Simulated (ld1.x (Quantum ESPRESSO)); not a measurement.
**Building the PAW potential for V (BP86, scalar-relativistic).**

ld1.x (Quantum ESPRESSO) 7.5 input, shortened:

```
&input
   title='V', zed=23., rel=1, dft='BP', iswitch=3,
   config='[Ar] 3d2 4s0 4p0'
 /
 &inputp
   pseudotype=3, lpaw=.true., tm=.true., lloc=-1, rcloc=1.45,
   nlcc=.true., new_core_ps=.true., rcore=2.00,
   which_augfun='BESSEL', rmatch_augfun=1.60
 /
6
4S  1  0   0.00   0.00  1.50  1.95  0.0
4S  1  0   0.00  -1.60  1.50  1.95  0.0
4P  2  1   0.00   0.00  1.80  2.20  0.0
4P  2  1   0.00  -1.10  1.80  2.20  0.0
3D  3  2   2.00   0.00  1.70  2.00  0.0
3D  3  2   0.00  -1.95  1.70  2.00  0.0
 &test
   configts(1)='3d2 4s0 4p0'
 /
```

All-electron outer shells of the reference configuration (BP86, scalar-relativistic, ld1.x):

```json
{"shell": "3p", "level (eV)": "-77.33", "outermost node (bohr)": "0.35", "outermost maximum (bohr)": "0.84"}
{"shell": "3d", "level (eV)": "-36.99", "outermost node (bohr)": "–", "outermost maximum (bohr)": "0.85"}
{"shell": "4s", "level (eV)": "-27.27", "outermost node (bohr)": "1.13", "outermost maximum (bohr)": "2.26"}
{"shell": "4p", "level (eV)": "-21.31", "outermost node (bohr)": "1.22", "outermost maximum (bohr)": "2.56"}
```

(1) What does a ghost test show?

(2) Is the overlap operator S = 1 + Σ q|β⟩⟨β| positive definite (Bessel basis up to 400 Ry)?

Answers

(1) Ghost state, extra bound levels that the all-electron valence spectrum of the same l lacks: p at -57.9 eV (s not tested). A true bound ghost makes a file unfit for plane-wave use.

(2) No: its lowest eigenvalue is -0.082, in the s channel, so the generalised eigenproblem breaks down once the basis is large enough.

Its largest configuration-test error is -847 meV (3d1 4s0 4p0). 5 of 7 tests not solved or not reliable. Not counted: 3d4 4s1 4p0 (solver errors, printed error -151 eV); 3d3 4s2 4p0 (solver errors, printed error -139 eV); 3d2 4s2 4p1 (solver errors, printed error -116 eV); 2 more.

Its overlap operator is not positive definite in a basis up to 400 Ry (lowest eigenvalue s -0.08), so the file is unfit for use: the generalised eigenproblem breaks down once the basis is large enough, and its test numbers describe a broken file.

Time and hardware: the run behind this took 2.1 s on one thread (processor not recorded).
